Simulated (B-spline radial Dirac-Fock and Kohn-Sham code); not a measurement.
X-ray scattering factor of Nd¹⁵⁺

System: neodymium as Nd¹⁵⁺, [Kr] 4d9.

These are calculated numbers from a radial finite-basis atomic code; the model is Dirac-Fock orbitals of the configuration average with a finite nucleus. f₀ is the Fourier transform of the spherical electron density, S the Waller-Hartree incoherent function, and s = sin θ/λ.

| s (Å⁻¹) | f₀ | S |
| --- | --- | --- |
| 0 | 45.000 | 0.000 |
| 0.09 | 44.454 | 0.467 |
| 0.12 | 44.037 | 0.818 |
| 0.14 | 43.698 | 1.100 |
| 0.18 | 42.884 | 1.767 |
| 0.22 | 41.904 | 2.549 |
| 0.26 | 40.782 | 3.419 |
| 0.32 | 38.885 | 4.834 |
| 0.4 | 36.099 | 6.807 |
| 0.49 | 32.843 | 9.007 |
| 0.6 | 29.027 | 11.556 |
| 0.74 | 24.852 | 14.548 |
| 0.9 | 21.239 | 17.660 |
| 1.11 | 18.063 | 21.214 |
| 1.36 | 15.540 | 24.579 |
| 1.67 | 12.980 | 27.681 |
| 2.05 | 10.151 | 30.540 |
| 2.52 | 7.524 | 33.261 |
| 3.1 | 5.741 | 35.787 |
| 3.8 | 4.721 | 38.014 |
| 4.67 | 3.849 | 39.961 |
| 5.73 | 2.894 | 41.503 |
| 7.03 | 2.044 | 42.605 |

f₀ starts at the number of electrons, 45, and has fallen to half at s ≈ 0.84 Å⁻¹. The sum of ⟨r²⟩ over the electrons is 9.250 bohr².
